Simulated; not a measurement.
Input (CCSD(T)/STO-3G):

Input:
```yaml
crystal:
  periodic: [false, false, false]
  atoms:
    - {symbol: Ge, position_ang: [0.00055146, -0.00516327, 0.54068547]}
    - {symbol: Cl, position_ang: [1.17608187, 1.39339809, -0.49682065]}
    - {symbol: Cl, position_ang: [-1.17711991, -1.38367900, -0.52094022]}
basis:
  gaussian:
    orbitals: STO-3G
total_charge: 1
magnetization: {spin_polarized: true, initial_magnetization: 1}
correlation: {method: ccsd_t, electrons: outside_noble_gas}
```

End of the output:

```
integrals: 0.01 GiB planned
367 factors; integrals over basis functions are off by at most 9.5e-6 eV
mean field: 0.12 GiB planned
mean field evaluation 1: about -80561.7010 eV, gradient 1.6e1 eV
mean field evaluation 2: about -80561.7164 eV, gradient 1.6e1 eV
mean field evaluation 4: about -80565.3541 eV, gradient 1.3e0 eV
mean field evaluation 8: about -80565.3994 eV, gradient 1.9e-6 eV
mean field evaluation 16: about -80562.1244 eV, gradient 1.3e0 eV
mean field evaluation 32: about -80561.9163 eV, gradient 1.2e-1 eV
mean field -80565.39937458 eV, -2960.7238178269 hartree, gradient 4.2e-6 eV, S^2 0.763421; 2 other end points of the search recorded, 0 dependent functions left out
determinant -80565.39937458 eV, -2960.7238178269 hartree, with singles and doubles -80566.90614814 eV, -2960.7791907338 hartree
determinant -80562.18814290 eV, -2960.6058072390 hartree, with singles and doubles -80563.86236375 eV, -2960.6673337204 hartree
determinant -80561.91680255 eV, -2960.5958356652 hartree, with singles and doubles -80564.03845282 eV, -2960.6738048744 hartree
24 core orbitals not correlated, not the lowest: weight in the atoms' cores, before any rotation towards them, 0.959 or more for the frozen orbitals, at most 0.033 for the correlated occupied ones
reference -80565.39937458 eV, -2960.7238178269 hartree; 9, 8 occupied and 3, 4 virtual orbitals, 367 factors
second order -1.14821676 eV of doubles, -0.00000000 eV of singles
coupled cluster: 0.04 GiB planned
cycle   1  -1.50636200 eV  change    4.1e-4 eV  update   9.7e-4
cycle   2  -1.50562239 eV  change    7.4e-4 eV  update   6.6e-4
cycle   3  -1.50570709 eV  change   -8.5e-5 eV  update   3.0e-4
cycle   4  -1.50581313 eV  change   -1.1e-4 eV  update   1.2e-4
cycle   5  -1.50593608 eV  change   -1.2e-4 eV  update   5.0e-5
cycle   6  -1.50594056 eV  change   -4.5e-6 eV  update   1.3e-5
perturbative correction -0.11294672 eV, -0.0041507155 hartree
Total energy: -80567.01826187 eV, -2960.7833108373 hartree
```
